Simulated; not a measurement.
Born–Oppenheimer molecular dynamics of C₄H₁₂AlCl (18 atoms, charge 0, multiplicity 1). It starts at the highest image of a converged band, a first-order saddle point between two minima.

Level of theory: RHF/6-31G*.

- ensemble: NVE (velocity Verlet)
- time step: 0.5 fs
- steps asked: 200
- starting velocities drawn for: 100 K
- seed: 3829

Frames 2.5 fs apart, positions in Å.

Velocities at 10 fs (Å/ps):

```
Al -1.14 -1.17 0.46
H -3.06 -9.98 4.14
C 0.55 3.55 -0.69
H -1.01 -0.51 -3.13
H -13.76 6.37 -8.82
C 1.01 -3.73 -1.98
H -1.01 3.11 2.34
H -2.06 -0.34 20.65
H 16.95 1.95 0.90
C 2.19 -1.58 1.27
H 0.15 -1.25 -9.75
H -11.36 7.58 -14.80
C -1.87 1.62 0.06
H 4.07 -8.47 -0.40
H 11.74 2.35 2.92
H 7.49 -4.95 4.35
Cl 0.08 0.86 0.15
H -2.83 6.90 0.12
```

```xyz
18
Properties=species:S:1:pos:R:3 time_fs=10 energy_less_start_eV=0.063 T=69
Al -0.060 0.347 -0.058
H -0.231 0.580 1.521
C 1.738 0.391 -0.961
H 1.842 -0.581 -1.439
H 1.773 1.086 -1.790
C 2.968 0.682 -0.077
H 3.689 -0.130 -0.115
H 3.478 1.579 -0.424
H 2.722 0.842 0.970
C -1.741 0.122 -1.083
H -2.239 -0.736 -0.622
H -2.362 0.973 -0.826
C -1.593 -0.097 -2.617
H -2.560 -0.228 -3.099
H -1.115 0.750 -3.098
H -1.001 -0.974 -2.848
Cl 0.180 -2.699 1.214
H 0.077 -2.155 2.352
18
Properties=species:S:1:pos:R:3 time_fs=12.5 energy_less_start_eV=0.073 T=65
Al -0.062 0.345 -0.057
H -0.234 0.556 1.528
C 1.738 0.400 -0.962
H 1.841 -0.582 -1.446
H 1.728 1.101 -1.812
C 2.970 0.673 -0.081
H 3.690 -0.125 -0.109
H 3.476 1.578 -0.374
H 2.762 0.844 0.972
C -1.735 0.118 -1.080
H -2.243 -0.739 -0.649
H -2.392 0.989 -0.871
C -1.598 -0.092 -2.616
H -2.552 -0.249 -3.101
H -1.088 0.754 -3.089
H -0.984 -0.983 -2.834
Cl 0.180 -2.697 1.214
H 0.070 -2.138 2.352
18
Properties=species:S:1:pos:R:3 time_fs=15 energy_less_start_eV=0.096 T=54
Al -0.064 0.342 -0.056
H -0.229 0.535 1.528
C 1.737 0.408 -0.964
H 1.839 -0.571 -1.446
H 1.676 1.105 -1.813
C 2.974 0.666 -0.083
H 3.703 -0.134 -0.113
H 3.486 1.587 -0.343
H 2.784 0.833 0.976
C -1.729 0.115 -1.080
H -2.260 -0.747 -0.673
H -2.405 0.977 -0.924
C -1.600 -0.089 -2.612
H -2.551 -0.262 -3.107
H -1.077 0.747 -3.077
H -0.983 -0.970 -2.814
Cl 0.180 -2.695 1.215
H 0.063 -2.125 2.343
18
Properties=species:S:1:pos:R:3 time_fs=17.5 energy_less_start_eV=0.120 T=42
Al -0.065 0.340 -0.056
H -0.217 0.518 1.522
C 1.733 0.414 -0.967
H 1.836 -0.554 -1.444
H 1.632 1.102 -1.794
C 2.978 0.662 -0.082
H 3.716 -0.147 -0.130
H 3.502 1.591 -0.339
H 2.778 0.804 0.980
C -1.727 0.114 -1.084
H -2.280 -0.749 -0.689
H -2.401 0.946 -0.965
C -1.598 -0.088 -2.607
H -2.552 -0.261 -3.111
H -1.083 0.739 -3.069
H -0.989 -0.951 -2.797
Cl 0.180 -2.693 1.215
H 0.057 -2.113 2.331
18
Properties=species:S:1:pos:R:3 time_fs=20 energy_less_start_eV=0.092 T=56
Al -0.064 0.338 -0.055
H -0.200 0.507 1.519
C 1.726 0.419 -0.965
H 1.833 -0.545 -1.452
H 1.606 1.118 -1.779
C 2.986 0.662 -0.080
H 3.712 -0.148 -0.158
H 3.512 1.577 -0.352
H 2.751 0.759 0.979
C -1.727 0.110 -1.091
H -2.292 -0.740 -0.698
H -2.406 0.937 -0.976
C -1.595 -0.088 -2.601
H -2.545 -0.245 -3.106
H -1.096 0.748 -3.075
H -0.983 -0.956 -2.797
Cl 0.180 -2.691 1.216
H 0.050 -2.099 2.325
18
Properties=species:S:1:pos:R:3 time_fs=22.5 energy_less_start_eV=0.086 T=59
Al -0.063 0.336 -0.055
H -0.180 0.503 1.523
C 1.717 0.421 -0.960
H 1.829 -0.544 -1.471
H 1.603 1.152 -1.773
C 2.993 0.662 -0.078
H 3.697 -0.145 -0.193
H 3.516 1.558 -0.369
H 2.722 0.712 0.973
C -1.731 0.106 -1.101
H -2.295 -0.729 -0.697
H -2.420 0.958 -0.955
C -1.589 -0.090 -2.595
H -2.539 -0.225 -3.095
H -1.111 0.766 -3.086
H -0.971 -0.974 -2.813
Cl 0.181 -2.689 1.216
H 0.042 -2.082 2.325
18
Properties=species:S:1:pos:R:3 time_fs=25 energy_less_start_eV=0.097 T=54
Al -0.062 0.334 -0.054
H -0.161 0.505 1.532
C 1.709 0.422 -0.954
H 1.820 -0.529 -1.492
H 1.620 1.178 -1.754
C 2.996 0.662 -0.078
H 3.688 -0.155 -0.227
H 3.520 1.558 -0.379
H 2.710 0.676 0.967
C -1.737 0.104 -1.108
H -2.295 -0.729 -0.685
H -2.410 0.971 -0.921
C -1.580 -0.093 -2.594
H -2.544 -0.211 -3.083
H -1.128 0.770 -3.087
H -0.973 -0.974 -2.835
Cl 0.181 -2.687 1.216
H 0.036 -2.069 2.318
18
Properties=species:S:1:pos:R:3 time_fs=27.5 energy_less_start_eV=0.095 T=54
Al -0.060 0.332 -0.054
H -0.142 0.513 1.541
C 1.702 0.423 -0.949
H 1.809 -0.501 -1.513
H 1.647 1.189 -1.718
C 2.994 0.659 -0.082
H 3.686 -0.171 -0.253
H 3.519 1.573 -0.371
H 2.726 0.660 0.968
C -1.746 0.106 -1.111
H -2.293 -0.737 -0.670
H -2.374 0.963 -0.891
C -1.571 -0.097 -2.598
H -2.549 -0.210 -3.074
H -1.135 0.765 -3.078
H -0.984 -0.958 -2.857
Cl 0.181 -2.685 1.217
H 0.030 -2.060 2.305
18
Properties=species:S:1:pos:R:3 time_fs=30 energy_less_start_eV=0.089 T=57
Al -0.059 0.329 -0.054
H -0.127 0.526 1.544
C 1.697 0.426 -0.943
H 1.799 -0.476 -1.537
H 1.671 1.204 -1.690
C 2.989 0.653 -0.088
H 3.680 -0.171 -0.266
H 3.502 1.581 -0.343
H 2.767 0.662 0.976
C -1.752 0.106 -1.108
H -2.286 -0.740 -0.664
H -2.346 0.966 -0.872
C -1.567 -0.099 -2.606
H -2.545 -0.219 -3.069
H -1.123 0.769 -3.071
H -0.980 -0.959 -2.876
Cl 0.182 -2.684 1.218
H 0.024 -2.048 2.298
18
Properties=species:S:1:pos:R:3 time_fs=32.5 energy_less_start_eV=0.081 T=61
Al -0.058 0.327 -0.053
H -0.116 0.542 1.537
C 1.695 0.430 -0.937
H 1.792 -0.463 -1.562
H 1.679 1.235 -1.680
C 2.981 0.643 -0.096
H 3.679 -0.158 -0.271
H 3.475 1.580 -0.311
H 2.819 0.669 0.983
C -1.752 0.102 -1.100
H -2.280 -0.738 -0.665
H -2.346 0.995 -0.867
C -1.568 -0.098 -2.615
H -2.535 -0.234 -3.077
H -1.097 0.779 -3.069
H -0.963 -0.973 -2.887
Cl 0.182 -2.682 1.218
H 0.017 -2.034 2.298
18
Properties=species:S:1:pos:R:3 time_fs=35 energy_less_start_eV=0.098 T=53
Al -0.058 0.325 -0.053
H -0.111 0.561 1.526
C 1.696 0.437 -0.932
H 1.790 -0.448 -1.577
H 1.669 1.261 -1.668
C 2.973 0.633 -0.101
H 3.696 -0.149 -0.279
H 3.451 1.583 -0.297
H 2.858 0.669 0.983
C -1.748 0.100 -1.090
H -2.290 -0.741 -0.667
H -2.353 1.010 -0.881
C -1.569 -0.097 -2.624
H -2.531 -0.248 -3.104
H -1.077 0.775 -3.066
H -0.953 -0.970 -2.878
Cl 0.182 -2.681 1.218
H 0.012 -2.025 2.295
18
Properties=species:S:1:pos:R:3 time_fs=37.5 energy_less_start_eV=0.086 T=59
Al -0.057 0.322 -0.052
H -0.114 0.581 1.516
C 1.697 0.445 -0.932
H 1.790 -0.426 -1.579
H 1.643 1.269 -1.644
C 2.966 0.623 -0.101
H 3.724 -0.143 -0.296
H 3.434 1.589 -0.308
H 2.869 0.652 0.980
C -1.741 0.099 -1.080
H -2.311 -0.743 -0.667
H -2.351 0.989 -0.911
C -1.571 -0.095 -2.631
H -2.525 -0.253 -3.140
H -1.071 0.759 -3.064
H -0.954 -0.951 -2.853
Cl 0.183 -2.679 1.219
H 0.008 -2.021 2.285
```

Of the whole run (100 fs, mean temperature of the second half 68 K): The conserved energy stayed within 0.052 meV per atom of its start (net change 0.023 meV per atom), so the integration is sound. A run of 0.1 ps of so small a system gives no equilibrium averages. The orbitals stay closed-shell, which can raise the energy where a bond breaks towards radicals; this wasn't checked here.

The run took 8.2 min on 2 threads of Arm Neoverse V1, on a shared host, peak memory 0.3 GiB.
